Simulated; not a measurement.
Values are calculated unless marked as measured or tabulated.
Sm I, 62 electrons, occupied as [Xe] 4f6 5f2 (not the ground configuration).

Level of theory: Dirac Kohn-Sham, OLYP, spin-unpolarised, spherical densities, finite nucleus; open shells fill j = l - 1/2 first; Fermi nuclear charge, rms radius 5.0819 fm (a radial shooting solver on a logarithmic mesh with Libxc functionals).

Energy parts (hartree):
| part | energy |
|---|---|
| total | -10437.2965 |
| kinetic | 11315.4355 |
| electron-nucleus | -25556.7210 |
| Hartree | 4044.2200 |
| exchange-correlation | -240.2311 |

Orbitals (lengths in bohr, moments of r in powers of bohr; <r^-3> diverges for s and p1/2):
orbital	occ.	eigenvalue (hartree)	<r^-3>
1s1/2	2	-1713.597	-
2s1/2	2	-280.2986	-
2p1/2	2	-265.7384	-
2p3/2	4	-243.5895	8887
3s1/2	2	-61.63434	-
3p1/2	2	-55.36587	-
3p3/2	4	-50.87684	1857
3d3/2	4	-40.01200	310.2
3d5/2	6	-39.03529	277.9
4s1/2	2	-12.45743	-
4p1/2	2	-10.05245	-
4p3/2	4	-9.06671	408.6
4d3/2	4	-5.10928	57.36
4d5/2	6	-4.93296	50.73
4f5/2	6	-0.37421	6.350
5s1/2	2	-1.86432	-
5p1/2	2	-1.21863	-
5p3/2	4	-1.08692	53.91
5f5/2	2	-0.01735	0.01471

The highest occupied level is 5f5/2 at -0.472 eV. The density falls to 0.001 e/bohr^3 at r = 3.59 bohr. Summed over all electrons, <r^2> = 302.2 bohr^2, which gives a Langevin (diamagnetic) susceptibility term of -239 x 10^-6 cm^3/mol.

Empty levels of this run are not shown, since the potential may be unsettled where no density lies.

The calculation behind this needed 0.25 s of wall time on one thread (processor not recorded).
